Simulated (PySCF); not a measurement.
Coordinates in bohr (charge 0 multiplicity 1):
```
Th   -1.5944    0.0000   -1.0582
N    -4.6139    0.0000    0.5482
I     3.4239    0.0000    1.8742
```

Computed with B3LYP in PySCF with Th Stuttgart RSC 1997 with ECP60, N def2-SVP, I def2-SVP with ECP28; scalar-relativistic core potentials, no spin–orbit coupling; density-fitted integrals.

This geometry of IThN is a stationary point at this level.

(1) What is the point group?

(2) Is it a minimum?

(3) List the harmonic modes with their infrared intensities.

(4) Give the atomic charges and bond orders.

Results:

(1) Cs.

(2) Yes: all harmonic wavenumbers are real.

(3) 
| symmetry | ω (cm⁻¹) | IR (km/mol) |
| --- | --- | --- |
| a' | 83 | 32.7 |
| a' | 155 | 39.5 |
| a' | 990 | 170 |

(4) 
```json
{"atom": "Th1", "Mulliken": "0.55", "Löwdin": "-0.45", "polar tensor": "1.66", "Mayer order to Th1": "–"}
{"atom": "N2", "Mulliken": "-0.28", "Löwdin": "0.11", "polar tensor": "-1.04", "Mayer order to Th1": "3.17"}
{"atom": "I3", "Mulliken": "-0.28", "Löwdin": "0.34", "polar tensor": "-0.61", "Mayer order to Th1": "1.26"}
```

Other isomers or separated fragments may lie lower. No spin–orbit coupling is included, which matters more the heavier the element.

The PySCF run behind this (3 atoms in its input) needed 47 s of wall time on 4 threads (processor not recorded).
